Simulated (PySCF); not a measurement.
Isomers of C3H7NO2Si, one GFN2-xTB conformer each. Single-point energies are computed at CAM-B3LYP/def2-SVPD (PySCF, gas phase, no added dispersion term), electronic only.

Question: Rank them by CAM-B3LYP/def2-SVPD energy, lowest first (kJ/mol).
A. `[CH2:1]=[N:2][SiH2:3][O:4][C:5]([CH3:6])=[O:7]` with C1–N2–Si3–O4 -136°, N2–Si3–O4–C5 -167°, Si3–O4–C5–C6 178°
B. `[CH2:1]=[N:2][C:3](=[CH2:4])[O:5][SiH2:6][OH:7]` with C1–N2–C3–C4 43°, N2–C3–O5–Si6 -4°, C3–O5–Si6–O7 179°, O5–Si6–O7–H 179°

Answer: A (0.0), B (44.5).

As drawn, the lower has a C=O bond and a C(=O)–O unit, which the higher lacks; the higher has an O–H bond and a C=C bond outside aromatic rings, which the lower lacks. GFN2-xTB itself gives, in the same order: 9.1, 0.0. GFN2-xTB puts C=NC(=C)O[SiH2]O lowest instead.

Q: Which frontier levels, dipoles and rotational constants go with these structures?

A: 
| SMILES | HOMO (eV, CAM-B3LYP/def2-SVPD) | LUMO (eV) | dipole (D) | A, B, C (MHz) |
| --- | --- | --- | --- | --- |
| C=N[SiH2]OC(C)=O | -8.67 | 0.06 | 2.76 | 6311, 1103, 964.8 |
| C=NC(=C)O[SiH2]O | -7.90 | -0.32 | 2.24 | 4959, 1308, 1064 |

Time and hardware: of two timed runs behind this (TDDFT CAM-B3LYP/def2-SVPD; inputs of 14 atoms), the shorter took 27 s of wall time and the longer 48 s, on one thread of Arm Neoverse V1 or Intel Xeon 6975P-C. The hosts were shared, so the times are rough.
